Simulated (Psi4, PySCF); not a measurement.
Here is a job for Psi4.
```
memory 2 GB

molecule {
0 1
  C    -0.00784167    1.11611200    0.31081817
  C     0.00437126   -1.10877415    0.33611934
  C     0.74234133    0.00016550   -0.34377631
  C    -0.73861092   -0.00805308   -0.35162749
  H    -0.01393707    1.17992953    1.39377732
  H    -0.01059335    2.08133280   -0.18052822
  H    -0.00115845   -1.14801157    1.42025042
  H     0.01227604   -2.08489068   -0.13315037
  H     1.50009494   -0.00423893   -1.09685445
  H    -1.48824206   -0.02082279   -1.11269693
}

set basis 6-31g*
set scf_type pk
set puream true
set d_convergence 1e-8
set dft_radial_points 99
set dft_spherical_points 590

energy('pbe0')
print_variables()
```

Problem. Write the same job for PySCF.

Solution. Several could match; the one computed here: 
```python
from pyscf import gto, scf, dft

mol = gto.Mole()
mol.atom = '''
    C    -0.007842    1.116112    0.310818
    C     0.004371   -1.108774    0.336119
    C     0.742341    0.000166   -0.343776
    C    -0.738611   -0.008053   -0.351627
    H    -0.013937    1.179930    1.393777
    H    -0.010593    2.081333   -0.180528
    H    -0.001158   -1.148012    1.420250
    H     0.012276   -2.084891   -0.133150
    H     1.500095   -0.004239   -1.096854
    H    -1.488242   -0.020823   -1.112697
'''
mol.basis = '6-31g*'
mol.charge = 0
mol.spin = 0
mol.verbose = 3
mol.build()

mf = dft.RKS(mol)
mf.xc = 'pbe0'
mf.grids.atom_grid = (99, 590)
mf.grids.prune = None
mf.kernel()
```

Both were run: Psi4 gave -155.758053 Eh and PySCF -155.758053 Eh, 0.000 mEh apart.
